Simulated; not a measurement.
Reaction (ligand exchange at a B–F bond): `FB1CN1` + HBr → `BrB1CN1` + H–F

Gas-phase electronic energies from the program, PBE0-D4/def2-TZVP geometries. CCSD(T)/CBS is the MP2 limit (def2-TZVPP, def2-QZVPP) plus CCSD(T) − MP2 in def2-TZVPP, frozen cores. This one scheme is used for every species. Functionals use def2-TZVPP. HSE06 is defined as in plane-wave codes. For Br outer-core shells are correlated without core-valence functions, which leaves a few kJ/mol of doubt a bond. Scalar relativity is left out up to krypton.

Task: Is it downhill or uphill in electronic energy at CCSD(T)/CBS, and by how much? (Estimate.)

Result: Computed: Uphill: ΔE = +34.6 kJ/mol.

Task: What do these levels give: PBE-D4, B97M-V, r2SCANh-D4, HSE06-D4, B2PLYP, PBE, PBE0, HSE06, LC-ωPBE, MP2/def2-QZVPP, HF/CBS(def2), CCSD/CBS(def2)? (Best estimate.)

Result: The calculation gave: PBE-D4 39.2, B97M-V 52.9, r2SCANh-D4 44.5, HSE06-D4 38.5, B2PLYP 46.3, PBE 42.5, PBE0 41.7, HSE06 41.4, LC-ωPBE 45.5, MP2/def2-QZVPP 27.8, HF/CBS(def2) 61.9, CCSD/CBS(def2) 38.1 kJ/mol.

Largest T1 diagnostic among the species: 0.012.

At CCSD(T), def2-SVP lies +24.2 kJ/mol from the extrapolated value and def2-TZVPP +3.8 kJ/mol. In def2-TZVPP, CCSD(T) changes the Hartree–Fock value by −22.0 kJ/mol (the triples alone add −3.5 kJ/mol) and MP2 changes it by −30.9 kJ/mol.

Wall-clock times of runs on species here (2 to 7 atoms): CCSD(T)/def2-SVP single point (4 runs), 0.15 to 4.1 s each; PBE0-D4/def2-TZVP vibrational analysis (4 runs), 1.2 s to 1.7 min each. They ran on 2 threads of AMD EPYC 7R13 or Arm Neoverse V2 (where recorded). Some hosts were shared with other jobs. The program was a development build.
